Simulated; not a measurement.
The numbers below are computed, except where a source is named.
All-electron atom: I+ in [Kr] 4d10 5s2 5p4. Level of theory: scalar-relativistic Kohn-Sham, PBE, spin-polarised, spherical densities, point nucleus; open shells are filled with parallel spins first (spin-orbit coupling, left out, can overturn this in heavy ions) (a radial shooting solver on a logarithmic mesh with Libxc functionals).

Radial electron density D(r) = 4 pi r^2 rho(r):

| r (bohr) | D(r) (e/bohr) | spin D(r) |
|---|---|---|
| 0.001264 | 2.929 | -0.0000198 |
| 0.001673 | 4.700 | -0.0000309 |
| 0.002231 | 7.532 | -0.0000469 |
| 0.002976 | 11.83 | -0.0000666 |
| 0.003969 | 18.11 | -0.0000821 |
| 0.005252 | 26.48 | -0.0000677 |
| 0.007004 | 37.41 | 0.0000511 |
| 0.009342 | 49.72 | 0.000463 |
| 0.01236 | 60.82 | 0.00155 |
| 0.01649 | 67.94 | 0.00422 |
| 0.02199 | 68.03 | 0.00987 |
| 0.02933 | 62.73 | 0.0201 |
| 0.0388 | 60.06 | 0.0342 |
| 0.05176 | 68.42 | 0.0467 |
| 0.06903 | 84.11 | 0.0431 |
| 0.09134 | 88.22 | 0.0162 |
| 0.1218 | 73.25 | -0.00604 |
| 0.1625 | 63.13 | 0.0330 |
| 0.2167 | 72.67 | 0.0957 |
| 0.2867 | 68.80 | 0.0535 |
| 0.3824 | 39.00 | 0.00320 |
| 0.5101 | 24.18 | 0.161 |
| 0.6749 | 28.23 | 0.204 |
| 0.9001 | 22.07 | -0.0146 |
| 1.201 | 10.36 | 0.218 |
| 1.601 | 5.338 | 0.917 |
| 2.119 | 3.585 | 1.14 |
| 2.826 | 1.684 | 0.651 |
| 3.769 | 0.4278 | 0.175 |
| 4.987 | 0.05687 | 0.0226 |
| 6.651 | 0.002828 | 0.000980 |

D(r) has 4 maxima, at r = 0.0190, 0.0843, 0.242, 0.697 bohr, and minima at 0.0370, 0.160, 0.510 bohr, inside which lie 1.98, 11.20, 28.96 electrons.

The calculation behind this needed 0.18 s on one thread (processor not recorded).
